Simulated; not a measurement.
`C#C[O][Zn][CH3]` + `CC[Te]C` → `[CH3][Zn][Te]C` + `C#COCC`  (formal exchange of groups at a Zn–O bond)

Computed with an electronic-structure code on PBE0-D4/def2-TZVP structures; ΔE is electronic, products minus reactants. CCSD(T)/CBS adds triple-zeta CCSD(T) − MP2 to the extrapolated MP2 energy (def2 sets, frozen cores). DFT in def2-TZVPP. Elements past krypton have def2 core potentials. For Te outer-core shells are correlated without core-valence functions, which leaves a few kJ/mol of doubt a bond. Scalar relativity is left out up to krypton. One conformer a species, not always the lowest.

`C#C[O][Zn][CH3]`:

```xyz
9

C    -2.194   -2.297    0.570
C    -1.071   -1.878    0.686
O     0.128   -1.451    0.821
Zn    0.658    0.140    0.124
C     1.318    1.799   -0.569
H    -3.178   -2.686    0.480
H     0.485    2.468   -0.789
H     1.971    2.279    0.162
H     1.883    1.627   -1.486
```

`CC[Te]C`:

Cartesian coordinates in Å:
```
C 0.749 0.355 -1.967
C -0.017 0.388 -0.661
Te 0.721 -1.104 0.701
C -0.657 -0.610 2.258
H 0.368 1.117 -2.654
H 1.812 0.551 -1.814
H 0.655 -0.614 -2.463
H 0.085 1.352 -0.162
H -1.077 0.183 -0.813
H -1.677 -0.763 1.911
H -0.507 0.422 2.570
H -0.453 -1.276 3.095
```

`[CH3][Zn][Te]C`:

```xyz
10

C     0.603   -0.748    2.411
Zn    0.306    0.457    0.913
Te   -0.070    2.005   -1.000
C    -0.636    0.482   -2.426
H    -0.344   -1.153    2.775
H     1.245   -1.580    2.114
H     1.089   -0.217    3.233
H    -0.844    1.007   -3.356
H     0.182   -0.217   -2.575
H    -1.531   -0.035   -2.090
```

`C#COCC`:

Cartesian coordinates in Å:
```
C -2.070 0.439 -1.395
C -0.953 0.014 -1.281
O 0.244 -0.457 -1.189
C 1.035 0.085 -0.106
C 0.525 -0.363 1.238
H -3.060 0.806 -1.511
H 2.041 -0.285 -0.304
H 1.033 1.175 -0.197
H -0.498 -0.019 1.399
H 0.547 -1.451 1.319
H 1.155 0.055 2.027
```

Task: Is it downhill or uphill in electronic energy at CCSD(T)/CBS, and by how much? (Best estimate.)

Result: the program gave: Uphill: ΔE = +0.05 eV.

Task: What do these levels give: ωB97X-V, PBE, r2SCAN, SCS-MP2/def2-TZVPP, CCSD/def2-TZVPP, MP2/CBS(def2)? (An estimate is asked.)

Result: Computed: ωB97X-V -0.02, PBE -0.03, r2SCAN -0.01, SCS-MP2/def2-TZVPP 0.12, CCSD/def2-TZVPP 0.07, MP2/CBS(def2) 0.09 eV.

Largest T1 diagnostic among the species: 0.016.

From PBE to PBE0 (25 % exact exchange), in def2-TZVPP and without D4, ΔE moves by −0.04 eV. In def2-TZVPP, CCSD(T) changes the Hartree–Fock value by +0.24 eV (the triples alone add +0.02 eV) and MP2 by +0.28 eV.

Wall times of runs on species here (9 to 12 atoms): PBE0-D4/def2-TZVPP single point (4 runs), 1.4 to 4.4 s each on 2 to 4 threads; wB97X-V/def2-TZVPP single point (4 runs), 3.6 to 9.5 s each on 2 to 4 threads; PBE0-D4/def2-TZVP relaxation (4 runs), 14 to 88 s each on 2 to 4 threads, plus one NVIDIA H100 GPU for one of the runs; CCSD(T)/def2-TZVPP single point (2 runs), 32 s to 3 min each on 4 threads; PBE0-D4/def2-TZVP vibrational analysis (3 runs), 68 s to 2.1 min each on 2 to 4 threads, plus one NVIDIA H100 GPU for one of the runs. They ran on various AMD EPYC, Arm Neoverse and Intel Xeon processors. The hosts and some GPUs were shared, so the times are rough. The program was a development build.
